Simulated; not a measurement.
Consider the ligand exchange at the Si–C bond: `C[Si](F)(Cl)C#N` + HCl → `N#C[Si](F)(Cl)Cl` + CH₄.

Calculated with an electronic-structure code (gas phase, PBE0-D4/def2-TZVP geometries, no zero-point term in ΔE). CCSD(T)/CBS is the MP2 limit (def2-TZVPP, def2-QZVPP) plus CCSD(T) − MP2 in def2-TZVPP, frozen cores. This one scheme is used for every species. Functionals use def2-TZVPP. B3LYP here is the variant with VWN-RPA as its local correlation; programs differ in this. HSE06 is defined as in plane-wave codes.

```
             level  ΔE (kJ/mol)  difference from CCSD(T)/CBS
       LDA (SPW92)        -73.8                          5.0
            PBE-D4        -78.9                         -0.1
         revPBE-D4        -80.3                         -1.5
           BLYP-D4        -81.9                         -3.1
         r2SCAN-D4        -82.7                         -3.9
            B97M-V        -85.7                         -6.9
           PBE0-D4        -78.3                          0.5
          B3LYP-D4        -81.1                         -2.3
        r2SCANh-D4        -82.1                         -3.3
        r2SCAN0-D4        -81.3                         -2.5
          HSE06-D4        -78.5                          0.3
          BHLYP-D4        -82.1                         -3.3
      CAM-B3LYP-D4        -78.3                          0.5
           ωB97X-V        -78.0                          0.8
           ωB97M-V        -78.8                          0.0
            B2PLYP        -81.5                         -2.7
          PBE-QIDH        -79.9                         -1.1
               PBE        -78.7                          0.1
              BLYP        -80.9                         -2.1
            r2SCAN        -82.9                         -4.1
              PBE0        -78.1                          0.7
             B3LYP        -80.3                         -1.5
           r2SCANh        -82.3                         -3.5
           r2SCAN0        -81.4                         -2.6
             HSE06        -78.3                          0.5
             BHLYP        -80.6                         -1.8
         CAM-B3LYP        -78.1                          0.7
RPA@PBE/def2-TZVPP        -74.2                          4.6
       HF/def2-SVP        -78.7                          0.1
      MP2/def2-SVP        -82.6                         -3.8
  CCSD(T)/def2-SVP        -79.0                         -0.2
     HF/def2-TZVPP        -81.6                         -2.8
    MP2/def2-TZVPP        -82.2                         -3.4
SCS-MP2/def2-TZVPP        -81.4                         -2.6
   CCSD/def2-TZVPP        -75.7                          3.1
CCSD(T)/def2-TZVPP        -76.5                          2.3
     HF/def2-QZVPP        -81.8                         -3.0
    MP2/def2-QZVPP        -83.5                         -4.7
SCS-MP2/def2-QZVPP        -82.6                         -3.8
     MP2/CBS(def2)        -84.4                         -5.6
       CCSD(T)/CBS        -78.8                            0
```

Largest T1 diagnostic among the species: 0.012.

Leaving LDA and LC-ωPBE aside and taking each functional with its dispersion term where it has one, the values spread over 7.7 kJ/mol, from B97M-V to ωB97X-V. LDA lies +4.9 kJ/mol from PBE without D4.

CCSD(T)/CBS has its own doubt, a few kJ/mol and more with outer-core shells, so smaller differences from it don't rank the levels.

Wall times of runs on species here (2 to 9 atoms): revPBE-D4/def2-TZVPP single point (4 runs), 0.2 to 3 s each on 2 to 4 threads; BHLYP-D4/def2-TZVPP single point (4 runs), 0.25 to 5.5 s each on 2 to 4 threads; B3LYP-D4/def2-TZVPP single point (4 runs), 0.25 to 8.5 s each on 2 to 4 threads; HSE06-D4/def2-TZVPP single point, 2.6 s on 4 threads; CCSD(T)/def2-TZVPP single point (4 runs), 0.25 to 49 s each on 2 to 4 threads, plus one NVIDIA H100 GPU for one of the runs; PBE0-D4/def2-TZVP vibrational analysis (4 runs), 1.5 s to 1.8 min each on 2 to 4 threads, plus one NVIDIA H100 GPU for one of the runs. The processor was AMD EPYC 7R13 (where recorded). Some hosts and some GPUs were shared with other jobs. The program was a development build.
